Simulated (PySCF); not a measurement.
Cartesian coordinates in Å; atom numbers follow the order of the lines, from 1:
```xyz
19

Ge    0.9288    1.8660    0.6847
H     0.5289    2.1460    2.1453
H     2.4582    1.8083    0.5163
H     0.3834    3.0111   -0.2096
N     0.2750    0.2067    0.2646
C    -1.0309   -0.1883    0.7469
C    -2.2099    0.3566   -0.0544
C     0.7867   -0.5087   -0.8875
C     1.3894   -1.8628   -0.5371
H    -1.1311    0.1278    1.8002
H    -1.0838   -1.2924    0.7702
H    -2.2200    1.4583   -0.0419
H    -2.1632    0.0374   -1.1073
H    -3.1676    0.0040    0.3600
H    -0.0029   -0.6423   -1.6548
H     1.5596    0.1050   -1.3811
H     2.2182   -1.7402    0.1765
H     0.6458   -2.5274   -0.0706
H     1.7726   -2.3717   -1.4359
```

Geometry: PBE0-D3(BJ)/def2-SVP; GIAO shifts from PySCF 2.14, gas phase, non-relativistic, averaged over equivalent atoms.

At PBE0/pcSseg-1 (pcSseg-2 on Ge) (213 basis functions, 44 s wall time on 1 thread of an Arm Neoverse V1, shared host):
| atoms | δ (ppm) |
| --- | --- |
| H2/H3/H4 | 4.79 |
| H10/H11/H15/H16 | 2.76 |
| H12/H13/H14/H17/H18/H19 | 0.97 |
| N5 | 33.4 |
| C6/C8 | 44.1 |
| C7/C9 | 14.7 |

Referencing at the same level of theory: $^{1}$H (σref 31.27), $^{13}$C (σref 184.41) against TMS; $^{15}$N (σref 265.67) vs NH3.

Problem. Predict the values at B3LYP/pcSseg-1 (pcSseg-2 on Ge) on the same geometry.

Solution. 
```tsv
atoms	δ at B3LYP/pcSseg-1 (pcSseg-2 on Ge)	change
H2/H3/H4	4.76	-0.03
H10/H11/H15/H16	2.80	+0.04
H12/H13/H14/H17/H18/H19	0.99	+0.02
N5	41.1	+7.7
C6/C8	45.3	+1.2
C7/C9	15.1	+0.4
```

δ = σ(ref) − σ, references computed at the same level: $^{1}$H (σ = 31.38 ppm) and $^{13}$C (σ = 179.24 ppm) against TMS; $^{15}$N (σ = 263.54 ppm) against NH3.

The largest change is at N5 (nitrogen bonded to 2 C, Ge). Cost: 213 basis functions, 31 s wall time on 1 thread of an Arm Neoverse V1, shared host.

Relativistic effects, spin–orbit coupling among them, are left out; they matter for Ge and for the light atoms bonded to it. Experimental scales use liquid or dissolved standards, which lie at an offset from isolated NH3 (liquid NH3: subtract about 20 ppm).
